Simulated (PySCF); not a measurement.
A database entry of computed molecular properties. Lists by class give the value and the number of equivalent atoms.

```json
{
 "formula": "C4H9NO2SSi",
 "smiles": "O=S1(=O)C=C[C@@H](N[SiH3])C1",
 "inchi": "InChI=1S/C4H9NO2SSi/c6-8(7)2-1-4(3-8)5-9/h1-2,4-5H,3H2,9H3/t4-/m1/s1",
 "charge": 0,
 "multiplicity": 1,
 "geometry_level": "PBE0-D3(BJ)/def2-SVP",
 "atoms_angstrom": [
  ["O", -3.131, -1.168, -0.743],
  ["S", -2.274, -0.341, 0.1],
  ["O", -2.718, 0.065, 1.427],
  ["C", -1.732, 1.066, -0.837],
  ["C", -0.496, 0.896, -1.302],
  ["C", 0.197, -0.409, -0.97],
  ["N", 1.597, -0.219, -0.684],
  ["Si", 2.238, 0.928, 0.464],
  ["C", -0.616, -1.061, 0.164],
  ["H", -2.418, 1.897, -1.005],
  ["H", 0.022, 1.619, -1.937],
  ["H", 0.112, -1.041, -1.873],
  ["H", 2.165, -1.037, -0.874],
  ["H", 1.897, 2.32, 0.048],
  ["H", 3.714, 0.721, 0.453],
  ["H", 1.729, 0.746, 1.863],
  ["H", -0.727, -2.15, 0.086],
  ["H", -0.206, -0.789, 1.147]
 ],
 "electronic_structure_code": "PySCF",
 "results": {
  "PBE0-D3(BJ)/def2-SVP geometry optimisation, gas phase": {
   "point_group": "C1",
   "rotational_constants_GHz": [2.662, 0.692, 0.669]
  },
  "CAM-B3LYP/def2-SVPD ground state, ΔSCF and vertical TDDFT (core frozen in the response)": {
   "dipole_D": 5.49,
   "homo_eV": -8.92,
   "lumo_eV": -0.23,
   "S1_eV": 5.52,
   "strongest_line_of_10_singlets_eV": 6.58,
   "T1_tda_eV": 4.23,
   "polarisability_au": 103.8,
   "vertical_ip_eV": 9.54,
   "r2_bohr2_about_centre_of_nuclear_charge": 1795.8,
   "singlets_eV_and_f": [
    [5.52, 0.007],
    [6.34, 0.006],
    [6.58, 0.158],
    [6.7, 0.019],
    [7.12, 0.003],
    [7.24, 0.025],
    [7.41, 0.013],
    [7.49, 0.009],
    [7.5, 0.001],
    [7.75, 0.065]
   ],
   "triplets_tda_eV": [4.23, 5.38, 6.02, 6.5]
  },
  "CAM-B3LYP/pcSseg-1 ground state and GIAO shieldings, non-relativistic": {
   "shift_vs_computed_TMS_C_by_class_ppm": [
    [151.7, 1],
    [149.9, 1],
    [63.8, 1],
    [54.2, 1]
   ],
   "shift_vs_computed_TMS_H_by_class_ppm": [
    [6.66, 1],
    [6.55, 1],
    [4.43, 3],
    [4.18, 1],
    [3.08, 1],
    [2.92, 1],
    [0.6, 1]
   ],
   "shielding_other_nuclei_by_class_ppm": [
    ["N", 239.5, 1],
    ["O", 80.7, 1],
    ["O", 93.8, 1],
    ["Si", 407.4, 1],
    ["S", 139.9, 1]
   ]
  },
  "delta-SCF UKS SCAN, pcX-2 on the ionised atom, pcseg-1 elsewhere, spin-free X2C; 2p3/2 from a spin–orbit splitting computed afterwards within the 2p shell": {
   "core_binding_eV": [
    ["Si2p3/2", 107.36, 1],
    ["S2p3/2", 173.66, 1],
    ["C1s", 291.2, 1],
    ["C1s", 291.31, 1],
    ["C1s", 291.41, 1],
    ["C1s", 292.66, 1],
    ["N1s", 405.0, 1],
    ["O1s", 537.33, 1],
    ["O1s", 537.36, 1],
    ["Si1s", 1847.21, 1],
    ["S1s", 2482.48, 1]
   ]
  }
 }
}
```

The vertical singlet–triplet gap S1 − T1 is 1.29 eV (TDDFT singlet less Tamm–Dancoff triplet; S1: HOMO→LUMO, weight 0.96; T1: HOMO−1→LUMO, weight 0.55). The rotational constants make it an asymmetric top with κ = (2B − A − C)/(A − C) = -0.98, nearer the prolate limit (−1). With B = h/(8π²I), that is 505.379 GHz u Å² over I, the principal moments of inertia are 189.9, 729.9 and 755.8 u Å² (most abundant isotopes).

One conformer (not necessarily the lowest) at the PBE0-D3(BJ)/def2-SVP geometry, without solvent or vibrations. NMR classes are plain means over equivalent atoms (diastereotopic ones count apart unless rotation or inversion swaps them), as if these changed places fast; in this geometry the members of some classes differ.

Cost: 4 timed runs behind this (inputs of 18 atoms) needed 68 s to 15 min of wall time each, on one thread (processor not recorded). For example: CAM-B3LYP/pcSseg-1 NMR shielding, 68 s; PBE0-D3(BJ)/def2-SVP geometry optimisation, 4.7 min; TDDFT CAM-B3LYP/def2-SVPD, 15 min. The times give a sense of scale, and aren't a controlled comparison.
